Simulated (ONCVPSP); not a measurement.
**Building the ONCV potential for Np (Z = 93) (PBE, fully relativistic).**

The input file (ONCVPSP 4.0.1):

```
# ATOM AND REFERENCE CONFIGURATION
# atsym  z   nc   nv     iexc    psfile
  Np 93.00   13    6        4      upf
#
#   n    l    f
    1    0    2.00
    2    0    2.00
    2    1    6.00
    3    0    2.00
    3    1    6.00
    3    2   10.00
    4    0    2.00
    4    1    6.00
    4    2   10.00
    4    3   14.00
    5    0    2.00
    5    1    6.00
    5    2   10.00
    5    3    4.00
    6    0    2.00
    6    1    6.00
    6    2    1.00
    7    0    1.75
    7    1    0.25
#
# PSEUDOPOTENTIAL AND OPTIMIZATION
# lmax
    3
#
#   l,   rc,      ep,       ncon, nbas, qcut
    0    2.35    0.00    4    7    6.30
    1    2.80    0.00    3    6    6.10
    2    1.00    0.00    3    7   10.90
    3    1.20    0.00    4    8    9.30
#
# LOCAL POTENTIAL
# lloc, lpopt,  rc(5),   dvloc0
    4    5    0.90    0.00
#
# VANDERBILT-KLEINMAN-BYLANDER PROJECTORs
# l, nproj, debl
    0    2    2.70
    1    2    3.70
    2    2    3.90
    3    2    1.60
#
# MODEL CORE CHARGE
# icmod, fcfact, rcfact
    0    0.00    0.00
#
# LOG DERIVATIVE ANALYSIS
# epsh1, epsh2, depsh
   -3.00    5.00    0.02
#
# OUTPUT GRID
# rlmax, drl
    6.00    0.01
#
# TEST CONFIGURATIONS
# ncnf
    4
# nvcnf
#   n    l    f
    6
    5    3    4.00
    6    0    2.00
    6    1    6.00
    6    2    1.00
    7    0    2.00
    7    1    0.00
#
    6
    5    3    4.00
    6    0    2.00
    6    1    6.00
    6    2    1.00
    7    0    1.00
    7    1    0.00
#
    6
    5    3    4.00
    6    0    2.00
    6    1    6.00
    6    2    1.00
    7    0    0.00
    7    1    0.00
#
    6
    5    3    4.00
    6    0    1.00
    6    1    6.00
    6    2    1.00
    7    0    2.00
    7    1    0.00
#
```

Command:

```bash
oncvpspr.x < Np.dat > Np.out
```

Resulting log (shortened: citation, most of the input echo, consistency checks and plot data are left out):

```
[... start of the log left out ...]
    Residual kinetic energy error=  6.96D-06 Ha

    Energy error per electron        Cutoff
         Ha          eV             Ha
         0.01000     0.27211       27.88
         0.00100     0.02721       36.59
         0.00010     0.00272       43.46
         0.00001     0.00027       50.60

Calculating optimized projector #   2

 for l=   2

    Fraction of norm inside rc  0.045141
    Optimizing pswf for qcut=  10.89 a_B^-1,  ecut=  59.27 Ha
    Residual kinetic energy error=  4.23D-05 Ha

    Energy error per electron        Cutoff
         Ha          eV             Ha
         0.01000     0.27211       34.29
         0.00100     0.02721       42.01
         0.00010     0.00272       48.79
         0.00001     0.00027      104.02

   Wellstate for l =  2  n =  7 kap=  2
     eigenvalue =   3.7942

Calculating optimized projector #   1

 for l=   2

    Fraction of norm inside rc  0.028527
    Optimizing pswf for qcut=  10.89 a_B^-1,  ecut=  59.27 Ha
    Residual kinetic energy error=  1.72D+00 Ha
 ERROR pspot:  first pseudo wave function has node,          program will stop
 ERROR pspot: try changing psp parameters for this l
```

The run stopped because the optimised pseudo-wave of the first projector has a node, so the radial equation cannot be inverted for a potential.

The run took about 3.9 s on one core of a shared server CPU.
